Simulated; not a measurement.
Input (PBE-QIDH/def2-TZVPD):

Input:
```yaml
crystal:
  periodic: [false, false, false]
  atoms:
    - {symbol: Si, position_ang: [-1.13071627, -0.21437975, -0.19786288]}
    - {symbol: Cl, position_ang: [1.10415170, 0.11806772, 0.10161408]}
    - {symbol: H, position_ang: [-1.48225327, 1.28364396, -0.26245164]}
    - {symbol: H, position_ang: [-1.45829783, -0.28947871, 1.30509270]}
basis:
  gaussian:
    orbitals: def2-TZVPD
hamiltonian:
  xc: {name: PBE-QIDH}
total_charge: -1
magnetization: {spin_polarized: false}
correlation: {electrons: outside_noble_gas}
```

Output:

```
Functional definition: PBE-QIDH
integrals: 0.06 GiB planned
689 factors; integrals over basis functions are off by at most 8.4e-4 eV
mean field: 0.32 GiB planned
mean field evaluation 1: about -20418.5290 eV, gradient 1.5e1 eV
mean field evaluation 2: about -20418.5927 eV, gradient 1.5e1 eV
mean field evaluation 4: about -20419.3827 eV, gradient 9.6e-1 eV
mean field evaluation 8: about -20419.3933 eV, gradient 5.8e-2 eV
mean field evaluation 16: about -20419.3934 eV, gradient 9.1e-5 eV
mean field -20419.39338859 eV, -750.3988662687 hartree, gradient 3.5e-6 eV, S^2 0.000000; 0 other end points of the search recorded, 0 dependent functions left out
10 core orbitals not correlated
reference -20419.39340326 eV, -750.3988668078 hartree; 7, 7 occupied and 90, 90 virtual orbitals, 689 factors
second order -9.90704519 eV of doubles, -0.00000000 eV of singles
Total energy: -20422.69575166 eV, -750.5202258730 hartree
```

It need not be the lowest isomer of its formula. Whether it binds its extra electron was not tested at this geometry.
